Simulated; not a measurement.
A set of 12 reactions (ligand exchange), with CCSD(T)/CBS values in kJ/mol:

```tsv
reaction	ΔE
`C[SiH2]CF` + `OB(O)S` → `C[SiH2]SB(O)O` + `CF`	-91.4
`N#[C][AlH][Cl]` + `[SiH3]N[SiH3]` → `[SiH3][N]([SiH3])[AlH][Cl]` + `C#N`	-44.5
`C[N]([SiH3])[GeH3]` + `NC(=O)S` → `O=C(S)[NH][GeH3]` + `CN[SiH3]`	-16.5
`C[SiH](O)O[SiH3]` + `O[SiH](O)Br` → `O[SiH](Br)O[SiH3]` + `C[SiH](O)O`	-0.5
`O[Si](O)(O)O[SiH2]F` + `[SiH3]N[SiH3]` → `F[SiH2]N([SiH3])[SiH3]` + `O[Si](O)(O)O`	46.7
`B[O][AlH][CH3]` + `[NH2][GaH2]` → `B[NH][GaH2]` + `[CH3][AlH][OH]`	9.0
`F[SiH]([SiH3])[SiH3]` + `[OH][GeH]([F])[SH]` → `[OH][GeH]([F])[S][SiH3]` + `F[SiH2][SiH3]`	-64.2
`NC([SiH3])N[SiH3]` + `[SiH3][GaH][SH]` → `[SiH3][S][GaH][SiH3]` + `NCN[SiH3]`	-89.0
`C[SiH2]BO[SiH3]` + CH₃SH → `CSBO[SiH3]` + `C[SiH3]`	-110.5
`N[SiH](O)[Si](N)(O)O` + HCl → `N[SiH](O)Cl` + `N[SiH](O)O`	-127.8
`CC(C)[NH][Hf]([Cl])([Cl])[Cl]` + HI → `[Cl][Hf]([Cl])([Cl])[I]` + `CC(C)N`	-63.0
`[SiH3][N]([SiH3])[AlH][Cl]` + `ClB[SeH]` → `[SiH3][Se]BCl` + `[SiH3][NH][AlH][Cl]`	-2.1
```

Program: an electronic-structure code. Geometries: PBE0-D4/def2-TZVP. ΔE: electronic, gas phase. CCSD(T)/CBS is the MP2 limit (def2-TZVPP, def2-QZVPP) plus CCSD(T) − MP2 in def2-TZVPP, frozen cores. This one scheme is used for every species. Functionals use def2-TZVPP. B3LYP here is the variant with VWN-RPA as its local correlation; programs differ in this. Elements past krypton have def2 core potentials. For Br, Ga, Ge, Hf, I, Se outer-core shells are correlated without core-valence functions, which leaves a few kJ/mol of doubt a bond. Scalar relativity is left out up to krypton. Each species was taken in one conformer, which may not be the lowest.

**Question.** Give the mean, mean absolute and largest difference (level minus CCSD(T)/CBS, kJ/mol) for: r2SCAN-D4, PBE0-D4, ωB97M-V, PBE, r2SCAN, PBE0, B3LYP, HF/def2-TZVPP, CCSD(T)/def2-TZVPP, HF/def2-QZVPP, MP2/def2-QZVPP, SCS-MP2/def2-QZVPP, HF/CBS(def2), CCSD/CBS(def2). (Best estimate.)

**Answer.** The calculation gave: 
| level | mean | mean absolute | largest |
| --- | --- | --- | --- |
| r2SCAN-D4 | 0.7 | 2.2 | 6.1 |
| PBE0-D4 | 1.4 | 3.3 | 11.4 |
| ωB97M-V | 1.0 | 2.2 | 5.1 |
| PBE | 3.5 | 6.8 | 18.0 |
| r2SCAN | 0.4 | 2.9 | 6.4 |
| PBE0 | 1.3 | 4.6 | 11.8 |
| B3LYP | 3.3 | 6.1 | 15.5 |
| HF/def2-TZVPP | -0.8 | 11.1 | -26.2 |
| CCSD(T)/def2-TZVPP | 1.5 | 2.1 | 7.4 |
| HF/def2-QZVPP | -0.6 | 11.4 | -27.3 |
| MP2/def2-QZVPP | -4.3 | 4.3 | -9.4 |
| SCS-MP2/def2-QZVPP | -2.0 | 3.3 | -9.7 |
| HF/CBS(def2) | -0.6 | 11.5 | -27.4 |
| CCSD/CBS(def2) | 0.5 | 1.6 | 3.6 |

The largest T1 diagnostic in the set is 0.015, for `NC(=O)S` (customary mark 0.02).

CCSD(T)/CBS is a level of theory with its own doubt, and the functionals carry their triple-zeta basis error, so these figures describe this set and don't rank the functionals.

Wall-clock times of runs on species here (2 to 16 atoms): PBE0-D4/def2-TZVPP single point (46 runs), 0.2 to 20 s each on 2 to 5 threads, plus one NVIDIA H100 GPU for 7 of the runs; wB97M-V/def2-TZVPP single point (46 runs), 0.8 to 39 s each on 2 to 5 threads, plus one NVIDIA H100 GPU for 7 of the runs; MP2/def2-QZVPP single point (35 runs), 5.5 to 84 s each on 2 to 5 threads, plus one NVIDIA H100 GPU for 7 of the runs; PBE0-D4/def2-TZVP vibrational analysis (37 runs), 1.5 s to 9.5 min each on 2 to 5 threads, plus one NVIDIA H100 GPU for 2 of the runs. They ran on various AMD EPYC, Arm Neoverse and Intel Xeon processors (where recorded). Some hosts and some GPUs were shared, and the program was a development build.
